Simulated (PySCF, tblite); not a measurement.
Isomers of C2H8F3NSi2. All values are computed: GFN2-xTB (tblite) harmonic vibrations without scaling, gas phase. Against measured fundamentals such values can be off by several per cent, at times by over 20. Modes of hydrogen on silicon can be 10 to 20 % off. One conformer each.

Electronic energies: PBE0/pcSseg-1 single points on the GFN2-xTB geometries (PySCF, gas phase).

```
                  SMILES  electronic energy, lowest = 0 (kJ/mol)
  N[SiH2][SiH2]CC(F)(F)F                                   186.9
    F[SiH2]N[SiH2]CC(F)F                                     0.0
  FC(F)(F)[SiH2]CN[SiH3]                                   284.3
C[SiH2][Si@H](N)C(F)(F)F                                   187.6
  N[SiH2]C[SiH2]C(F)(F)F                                   189.1
  N[SiH2][SiH2]C(F)(F)CF                                   294.0
```

**Question.** How do GFN2-xTB zero-point energies change the relative energies?

**Answer.** 
```tsv
SMILES	ZPE (kJ/mol)	of it from modes above 1550 cm⁻¹	electronic (kJ/mol)	with ZPE, lowest = 0 (kJ/mol)	lowest mode (cm⁻¹)	rings
F[SiH2]N[SiH2]CC(F)F	264.2	129.0	0.0	0.0	18	0
N[SiH2][SiH2]CC(F)(F)F	259.2	130.3	186.9	181.9	13	0
C[SiH2][Si@H](N)C(F)(F)F	261.6	135.2	187.6	185.0	20	0
N[SiH2]C[SiH2]C(F)(F)F	257.6	131.3	189.1	182.6	32	0
FC(F)(F)[SiH2]CN[SiH3]	252.8	123.5	284.3	273.0	17	0
N[SiH2][SiH2]C(F)(F)CF	258.6	130.0	294.0	288.4	24	0
```

The zero-point energies span 11.4 kJ/mol, from `FC(F)(F)[SiH2]CN[SiH3]` to `F[SiH2]N[SiH2]CC(F)F`. The lowest isomer stays, but the order above it changes.

**Question.** And how do the electronic energies of GFN2-xTB itself compare?

**Answer.** `F[SiH2]N[SiH2]CC(F)F` 0.0; `N[SiH2][SiH2]CC(F)(F)F` 275.9; `C[SiH2][Si@H](N)C(F)(F)F` 310.5; `N[SiH2]C[SiH2]C(F)(F)F` 290.3; `FC(F)(F)[SiH2]CN[SiH3]` 287.7; `N[SiH2][SiH2]C(F)(F)CF` 315.5 kJ/mol, lowest = 0. Against the energies above, taken from the same isomer `F[SiH2]N[SiH2]CC(F)F`, the largest difference is 122.9 kJ/mol.

Wall-clock times with 16 atoms in the input: PBE0/pcSseg-1 NMR shielding in PySCF (6 runs), 29 to 61 s each. They ran on one thread of Arm Neoverse N1 or Arm Neoverse V2. The times give a sense of scale. The hosts were shared with other jobs, which can slow a run.
